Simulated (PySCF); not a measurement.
# Computed vibrations of [Hf(CH3)3]+

[Hf(CH3)3]+ (singlet). PySCF 2.14.0, RKS PBE0, Hf def2-SVP with ECP60, C def2-SVP, H def2-SVP; non-relativistic Hamiltonian with scalar-relativistic core potentials where named; density fitting; no spin-orbit coupling. Central differences of gradients.

```xyz
13

Hf    0.0000    0.0000    0.0000
C     2.1632   -0.0296    0.0000
H     2.5618    0.5191   -0.8790
H     2.5618    0.5191    0.8790
H     2.6194   -1.0364    0.0000
C    -1.0560    1.8882    0.0000
H    -1.7305    1.9590   -0.8790
H    -1.7305    1.9590    0.8790
H    -0.4122    2.7866    0.0000
C    -1.1072   -1.8586    0.0000
H    -0.8313   -2.4781   -0.8790
H    -0.8313   -2.4781    0.8790
H    -2.2072   -1.7503    0.0000
```

Run from Python with OMP_NUM_THREADS=2. Where DIIS fails, smearing, a level shift and second-order steps follow.
It took 77 s on 2 threads of Arm Neoverse V2, with other jobs on the host.

(1) What are the harmonic wavenumbers and infrared intensities?

(2) Is this a minimum?

Results:

(1) Modes are labelled in C3h; negative numbers are unstable modes, those under 60 cm⁻¹ near the noise; a finer grid moves soft modes by up to 10 cm⁻¹.
| cm⁻¹ | km/mol | symmetry |
| --- | --- | --- |
| -199 | – | a'' |
| -49 | – | a'' |
| -42 | – | e'' |
| -42 | – | e'' |
| 132 | 0.7 | e' |
| 132 | 0.7 | e' |
| 309 | 64.1 | a'' |
| 353 | 0.0 | e'' |
| 353 | 0.0 | e'' |
| 396 | 0.0 | a' |
| 499 | 44.5 | e' |
| 499 | 44.5 | e' |
| 545 | 0.0 | a' |
| 616 | 46.4 | e' |
| 616 | 46.4 | e' |
| 1192 | 49.1 | e' |
| 1192 | 49.1 | e' |
| 1200 | 0.0 | a' |
| 1361 | 26.2 | e' |
| 1361 | 26.2 | e' |
| 1364 | 0.0 | a' |
| 1365 | 42.6 | a'' |
| 1370 | 0.0 | e'' |
| 1370 | 0.0 | e'' |
| 2990 | 45.7 | e' |
| 2990 | 45.7 | e' |
| 2993 | 0.0 | a' |
| 3073 | 0.0 | e'' |
| 3073 | 0.0 | e'' |
| 3074 | 3.4 | a'' |
| 3120 | 0.0 | a' |
| 3121 | 2.8 | e' |
| 3121 | 2.8 | e' |

(2) No: 4 unstable; the lowest moves the atoms so:
```
Hf   0.00  0.00  0.06
C    0.00  0.00 -0.24
H    0.14  0.20 -0.04
H   -0.14 -0.20 -0.04
H    0.00  0.00 -0.39
C    0.00  0.00 -0.24
H   -0.24  0.01 -0.04
H    0.24 -0.01 -0.04
H    0.00  0.00 -0.39
C    0.00  0.00 -0.24
H    0.11 -0.22 -0.04
H   -0.11  0.22 -0.04
H    0.00  0.00 -0.39
```
